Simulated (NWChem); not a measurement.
Species: C$_{2}$H$_{6}$Al$_{2}$F$_{4}$; SMILES of its parts [CH3][Al]([F])[F].[F][Al]([F])[CH3]

```xyz
14

Al     1.2610    -0.0432    -0.0760
Al    -1.2610     0.0432    -0.0760
C      0.0567     1.6588    -0.1536
H      0.9197     2.0789     0.4004
H     -0.7757     2.1362     0.4008
H      0.0705     2.0723    -1.1729
F      2.0570    -0.0698     1.3859
F      2.1534    -0.0744    -1.4791
C     -0.0567    -1.6588    -0.1536
H     -0.9197    -2.0789     0.4004
H      0.7757    -2.1362     0.4008
H     -0.0705    -2.0723    -1.1729
F     -2.0570     0.0698     1.3859
F     -2.1534     0.0744    -1.4791
```
Atoms are numbered in this order, from 1.

All runs use the structure optimised with PBE0/def2-SVP. Not confirmed as a minimum by frequencies.

### Question
Give the principal values of the shielding tensors (ppm) of Al1, C3, F7, F8 from BHandHLYP/pcSseg-1, GIAO (NWChem), with their diamagnetic and paramagnetic parts as GIAO splits them.

### Answer
```json
[
 {"atom": "Al1", "σ11": "472.2", "σ22": "485.9", "σ33": "563.0", "isotropic": "507.1", "diamagnetic": "792.6", "paramagnetic": "-285.5"},
 {"atom": "C3", "σ11": "188.6", "σ22": "188.8", "σ33": "207.6", "isotropic": "195.0", "diamagnetic": "261.6", "paramagnetic": "-66.6"},
 {"atom": "F7", "σ11": "334.9", "σ22": "339.9", "σ33": "418.0", "isotropic": "364.3", "diamagnetic": "472.1", "paramagnetic": "-107.9"},
 {"atom": "F8", "σ11": "339.8", "σ22": "369.2", "σ33": "438.8", "isotropic": "382.6", "diamagnetic": "472.8", "paramagnetic": "-90.1"}
]
```
